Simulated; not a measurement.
Reaction (substitution at a C–Si bond): `C[SiH2]B(F)F` + `C[NH][ZnH]` → `C[N](C)[ZnH]` + `FB(F)[SiH3]`

Calculated with an electronic-structure code (gas phase, PBE0-D4/def2-TZVP geometries, no zero-point term in ΔE). CCSD(T)/CBS adds triple-zeta CCSD(T) − MP2 to the extrapolated MP2 energy (def2 sets, frozen cores). Functionals use def2-TZVPP. B3LYP here is the variant with VWN-RPA as its local correlation; programs differ in this. Scalar relativity is left out up to krypton. Each species was taken in one conformer, which may not be the lowest.

`C[SiH2]B(F)F`:

Z-matrix (Å, degrees):
```
C
Si 1 1.871
H 1 1.092 2 110.9
H 1 1.092 2 110.7 3 -120.2
H 1 1.092 2 110.7 3 120.2
B 2 2.036 1 112.0 3 179.9
H 2 1.490 1 111.0 3 -59.7
H 2 1.490 1 111.0 3 59.6
F 6 1.321 2 121.9 1 179.9
F 6 1.322 2 122.3 1 -0.1
```

`C[NH][ZnH]`:

Cartesian coordinates in Å:
```
C 0.003 0.823 -0.709
N 0.519 -0.217 0.150
Zn -0.404 -1.364 1.202
H 0.264 0.671 -1.765
H -1.088 0.857 -0.660
H 0.359 1.824 -0.425
H 1.525 -0.265 0.120
H -1.177 -2.329 2.087
```

`C[N](C)[ZnH]`:

Cartesian coordinates in Å:
```
C -0.188 1.208 0.494
N -0.001 -0.178 0.162
C 0.187 -0.377 -1.249
Zn 0.000 -1.520 1.383
H -0.329 1.347 1.569
H 0.678 1.823 0.197
H -1.070 1.637 -0.010
H 1.070 0.164 -1.628
H 0.328 -1.435 -1.489
H -0.677 -0.023 -1.834
H 0.001 -2.645 2.406
```

`FB(F)[SiH3]`:

Cartesian coordinates in Å:
```
F 1.448 0.581 -1.546
B 1.118 0.138 -0.348
F 2.117 -0.126 0.472
Si -0.816 -0.108 0.234
H -1.737 -0.023 -0.927
H -1.155 0.963 1.209
H -0.974 -1.425 0.905
```

| level | ΔE (kcal/mol) |
| --- | --- |
| r2SCAN-D4 | 16.7 |
| B3LYP-D4 | 15.8 |
| ωB97X-V | 16.2 |
| B2PLYP | 16.4 |
| r2SCAN | 16.8 |
| SCS-MP2/def2-TZVPP | 16.0 |
| HF/CBS(def2) | 16.4 |
| MP2/CBS(def2) | 17.6 |

(1) What does CCSD(T)/CBS give? (Estimate.)

Largest T1 diagnostic among the species: 0.015.

Answers

(1) The calculation gave: +16.9 kcal/mol. The listed levels differ from it by -0.2, -1.1, -0.7, -0.5, -0.1, -0.9, -0.5, 0.7 kcal/mol.

Wall-clock times of runs on species here (7 to 11 atoms): PBE0-D4/def2-TZVPP single point (4 runs), 1.6 to 2.6 s each on 2 to 4 threads; r2SCAN-D4/def2-TZVPP single point (4 runs), 2.2 to 3.9 s each on 2 to 4 threads; PBE0-D4/def2-TZVP relaxation (4 runs), 15 to 34 s each on 2 to 4 threads; CCSD(T)/def2-TZVPP single point (2 runs), 37 to 85 s each on 4 threads. They ran on various Arm Neoverse and Intel Xeon processors. The hosts were shared with other jobs. The program was a development build.
